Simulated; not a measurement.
Au(CO)I (AuCIO). Charge 0, multiplicity 1. Geometry PBE0-D4/def2-SVP.

```xyz
4

Au   -0.007    0.509   -0.332
C     0.015   -1.103    0.722
O     0.027   -2.050    1.340
I    -0.035    2.645   -1.730
```

In the def2 sets Au, I take a core potential; there is no spin–orbit coupling.

Estimate the orbital energies around the gap (eV) with LDA (SPW92)/def2-TZVP, r2SCAN-D4/def2-TZVP, PBE0-D4/def2-TZVP, CAM-B3LYP-D4/def2-TZVP, ωB97M-V/def2-TZVP.


| orbital | LDA (SPW92)/def2-TZVP | r2SCAN-D4/def2-TZVP | PBE0-D4/def2-TZVP | CAM-B3LYP-D4/def2-TZVP | ωB97M-V/def2-TZVP |
| --- | --- | --- | --- | --- | --- |
| HOMO−9 | -13.16 | -13.37 | -14.85 | -16.50 | -17.55 |
| HOMO−8 | -13.16 | -13.37 | -14.85 | -16.50 | -17.55 |
| HOMO−7 | -9.85 | -9.95 | -11.15 | -12.54 | -13.56 |
| HOMO−6 | -9.85 | -9.95 | -11.15 | -12.54 | -13.56 |
| HOMO−5 | -8.78 | -8.98 | -10.29 | -11.71 | -12.76 |
| HOMO−4 | -8.78 | -8.98 | -10.29 | -11.71 | -12.76 |
| HOMO−3 | -8.78 | -8.87 | -9.87 | -11.24 | -12.20 |
| HOMO−2 | -7.97 | -7.94 | -8.67 | -9.84 | -10.63 |
| HOMO−1 | -6.47 | -6.47 | -7.18 | -8.33 | -9.15 |
| HOMO | -6.47 | -6.47 | -7.18 | -8.33 | -9.15 |
| LUMO | -3.52 | -3.13 | -2.42 | -1.41 | -0.46 |
| LUMO+1 | -3.52 | -3.13 | -2.42 | -1.41 | -0.46 |
| LUMO+2 | -1.62 | -1.06 | -0.38 | 0.61 | 1.46 |
| LUMO+3 | -0.20 | 0.38 | 0.70 | 1.46 | 2.00 |
| LUMO+4 | -0.20 | 0.38 | 0.70 | 1.46 | 2.12 |
| LUMO+5 | 0.65 | 1.31 | 1.17 | 1.68 | 2.12 |

Cost: 5 timed runs behind this (inputs of 4 atoms) took 1.6 to 10 s of wall time each (median 4.1 s), on 2 threads of Intel Xeon Platinum 8375C. Among them: CAM-B3LYP-D4/def2-TZVP single point, 3.5 s; PBE0-D4/def2-TZVP single point, 4.1 s; r2SCAN-D4/def2-TZVP single point, 4.7 s; wB97M-V/def2-TZVP single point, 10 s. Each time covers all that its run computed. The hosts were shared, and the program was a development build.
